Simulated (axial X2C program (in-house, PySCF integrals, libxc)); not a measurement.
**Excited states of ZnAt⁺ by EOM-EE-CCSD**

Calculated with an axial X2C code built on PySCF integrals: two-component X2C with atomic mean-field Coulomb and Gaunt terms, Gaussian nuclei, basis At dyall-acv3z, Zn dyall-acv3z with contracted cores.

R = 2.554 Å (near the PBE0 minimum at charge 1 of the determinant lowest at the starting distance; the state shown can have its own minimum elsewhere).

Hartree–Fock spinors of ZnAt⁺ (one of each Kramers pair; a window near the gap, which can cut inner shells):

| ω | occupied | ε (eV) | character |
| --- | --- | --- | --- |
| 3/2 | yes | -29.10 | 100% Zn d |
| 5/2 | yes | -29.08 | 100% Zn d |
| 1/2 | yes | -28.98 | 91% Zn d, 7% At s |
| 1/2 | yes | -18.33 | 82% At p, 10% Zn s, 3% Zn p |
| 1/2 | yes | -15.16 | 63% At p, 26% Zn s, 3% At d |
| 3/2 | yes | -13.99 | 88% At p, 6% Zn p, 5% Zn d |
| 1/2 | no | -6.78 | 34% Zn s, 30% Zn p, 26% At p |
| 1/2 | no | -3.57 | 77% Zn p, 12% At d, 5% At p |
| 3/2 | no | -3.49 | 74% Zn p, 14% At d, 6% Zn d |
| 1/2 | no | -2.35 | 66% Zn p, 11% At s, 10% Zn d |
| 1/2 | no | -2.28 | 84% Zn s, 6% At d, 5% At s |
| 3/2 | no | -1.61 | 84% Zn p, 13% At p, 3% At d |

Vertical excitation energies from the closed-shell determinant state of ZnAt⁺:

```
 Ω  excitation (eV)   cm⁻¹         hole of the leading pair     particle of the leading pair  weight of the pair (for Ω = 0 its time-reversed partner can hold as much again)  singles weight
 2            1.163   9383                        88% At pπ  35% Zn sσ, 25% At pσ, 21% Zn pσ                                                                             0.92            0.92
 1            1.266  10207                        88% At pπ  35% Zn sσ, 25% At pσ, 22% Zn pσ                                                                             0.91            0.92
0⁻            2.170  17499  42% At pπ, 28% Zn sσ, 20% At pσ  35% Zn sσ, 24% At pσ, 24% Zn pσ                                                                             0.48            0.97
 1            2.225  17943  39% At pπ, 28% Zn sσ, 21% At pσ  35% Zn sσ, 24% Zn pσ, 23% At pσ                                                                             0.95            0.96
0⁺            3.277  26427             70% At pπ, 15% Zn sσ  34% Zn sσ, 23% At pσ, 21% Zn pσ                                                                             0.43            0.91
0⁻            4.664  37622   44% At pπ, 39% At pσ, 8% Zn sσ  35% Zn sσ, 26% At pσ, 19% Zn pσ                                                                             0.34            0.92
 1            4.736  38200   47% At pπ, 37% At pσ, 7% Zn sσ  35% Zn sσ, 26% At pσ, 19% Zn pσ                                                                             0.45            0.90
 2            4.974  40122                        88% At pπ             75% Zn pπ, 15% At dπ                                                                             0.89            0.89
 1            5.014  40442                        88% At pπ             74% Zn pπ, 16% At dπ                                                                             0.51            0.90
 3            5.019  40480                        88% At pπ   72% Zn pπ, 17% At dπ, 6% At pπ                                                                             0.90            0.90
0⁻            5.079  40965                        88% At pπ             72% Zn pπ, 18% At dπ                                                                             0.35            0.90
```

This point took 120 s on 1 thread of Arm Neoverse N1, with other jobs on the host.

Reference electrons by ω block (each with its −ω partner): 1/2: 33, 3/2: 17, 5/2: 6, 7/2: 1. 18 electrons of ZnAt⁺ correlated (inner shells frozen), 84 natural virtual spinors (a truncated set); levels can be off by some tenths of an eV. Roots sought by Ω: (0: 5, 1: 4, 2: 3, 3: 1); rows need 60 % singles weight and stop where some Ω has no more roots. Missing are any skipped roots, higher Ω and states of a further excitation; these come out far too high here and may in truth be low or lowest. T1 of the reference 0.020 (Lee–Taylor). Number of frozen shells: At 5 s, 4 p, 3 d, 1 f; Zn 3 s, 2 p.
